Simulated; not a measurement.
The numbers below are computed, except where a source is named.
All-electron atom: Cf3+ in [Rn] 5f9. Level of theory: scalar-relativistic Kohn-Sham, r2SCAN, spin-polarised, spherical densities, finite nucleus; open shells are filled with parallel spins first (spin-orbit coupling, left out, can overturn this in heavy ions); meta-GGA in the generalised Kohn-Sham scheme; Fermi nuclear charge, rms radius 5.84 fm (estimated from 0.836 A^(1/3) + 0.57 fm) (a radial shooting solver on a logarithmic mesh with Libxc functionals). Some entries of the table are withheld. Estimate them.

| orbital | occ. | eigenvalue (hartree) | r(max) (bohr) | <1/r> (bohr^-1) |
|---|---|---|---|---|
| 1s down | 1 | -4985.481 | 0.007210 | 138.0 |
| 1s up | 1 | -4985.481 | 0.007210 | 138.0 |
| 2s down | 1 | -957.7942 | 0.04368 | 32.60 |
| 2s up | 1 | -957.7941 | 0.04368 | 32.60 |
| 2p up | 3 | -777.0878 | 0.03806 | 26.21 |
| 2p down | 3 | -777.0876 | 0.03806 | 26.21 |
| 3s up | 1 | -248.0716 | 0.1241 | 11.95 |
| 3s down | 1 | -248.0357 | 0.1241 | 11.95 |
| 3p up | 3 | -198.4923 | 0.1285 | 10.17 |
| 3p down | 3 | -198.4542 | 0.1285 | 10.17 |
| 3d up | 5 | -159.4410 | 0.1055 | 9.352 |
| 3d down | 5 | -159.4119 | 0.1055 | 9.353 |
| 4s up | 1 | -66.59902 | 0.2756 | 5.230 |
| 4s down | 1 | -66.58284 | 0.2757 | 5.227 |
| 4p up | 3 | -50.39493 | 0.2975 | 4.528 |
| 4p down | 3 | -50.38525 | 0.2975 | 4.526 |
| 4d up | 5 | -35.44911 | 0.3001 | 4.083 |
| 4d down | 5 | -35.43651 | 0.3002 | 4.082 |
| 4f up | 7 | -20.17399 | 0.2581 | 3.740 |
| 4f down | 7 | -20.14507 | 0.2582 | 3.740 |
| 5s up | 1 | -16.08040 | 0.5654 | 2.389 |
| 5s down | 1 | -15.98288 | 0.5642 | 2.400 |
| 5p up | 3 | -10.96555 | 0.6308 | 2.044 |
| 5p down | 3 | -10.83027 | 0.6290 | 2.054 |
| 5d up | 5 | -5.90066 | 0.7041 | 1.719 |
| 5d down | 5 | -5.73946 | 0.7018 | 1.726 |
| 6s up | 1 | -3.20511 | 1.184 | (1) |
| 6s down | 1 | -3.08379 | 1.190 | (2) |
| 6p up | 3 | -1.95114 | 1.419 | 0.8168 |
| 6p down | 3 | -1.87355 | 1.435 | 0.7991 |
| 5f up | 7 | -1.26628 | 0.8623 | 1.190 |
| 5f down | 2 | -1.11566 | 0.8635 | 1.169 |

Answer. 
(1) 6s up <1/r> (bohr^-1): 1.033
(2) 6s down <1/r> (bohr^-1): 1.016

Time and hardware: the run behind this took 0.3 s of wall time on one thread (processor not recorded).
